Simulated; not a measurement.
Numerical settings for neutral livermorium, [Rn] 5f14 6d10 7s2 7p4. All-electron calculation, scalar-relativistic Kohn-Sham, PBEsol, spin-polarised, spherical densities, point nucleus; open shells are filled with parallel spins first (spin-orbit coupling, left out, can overturn this in heavy ions). Program: a radial shooting solver on a logarithmic mesh with Libxc functionals. The defaults (mesh step 0.008 in ln r, mesh end at 40 bohr or more with all orbitals vanishing there, Anderson mixing 0.5 over 9 steps, residual threshold near 1e-9 with the energy settled to 1e-9 hartree or 1e-11 of itself, here a cap of 100 iterations) give E = -51895.198 hartree and 7p at -4.551 eV in 15 iterations. Times are rough (one thread of a shared host). Changes against that run (0 stands for a change within the tolerance of the run):

setting                     iterations         converged  E (mhartree)  e(7p) (meV)  CPU (s)
mesh step in ln r 0.02              15               yes      +0.00575            0     0.26
mesh step in ln r 0.12               4                no      diverged            -     0.03
mesh step in ln r 0.08               2                no      diverged            -     0.04
mesh end (bohr) 20                  15               yes             0            0     0.56
mesh end (bohr) 2                   14  level above zero      +3.1e+04    +1.59e+05     0.45
residual threshold 1e-05            10               yes             0       -0.458     0.45
residual threshold 0.01             10               yes             0       -0.458     0.45
mixing 1                            13               yes             0            0     0.53
linear mixing, mixing 0.05         100                no           -53        -19.6      3.6
linear mixing, mixing 0.5           31               yes             0            0     0.98
mixing history 2                    21               yes             0            0     0.72
iteration cap 3                      3                no     -1.17e+03         -552     0.17

Settled on a wrong energy, with an occupied level pushed above zero by the early mesh end: mesh end (bohr) 2 (+31 hartree). Apart from these: no run marked as converged misses the energy by more than 1 mhartree. A mesh that ends early acts as a hard wall.

Hardware used for the timed runs behind this: one thread of Arm Neoverse N1. The machines were shared with other jobs.
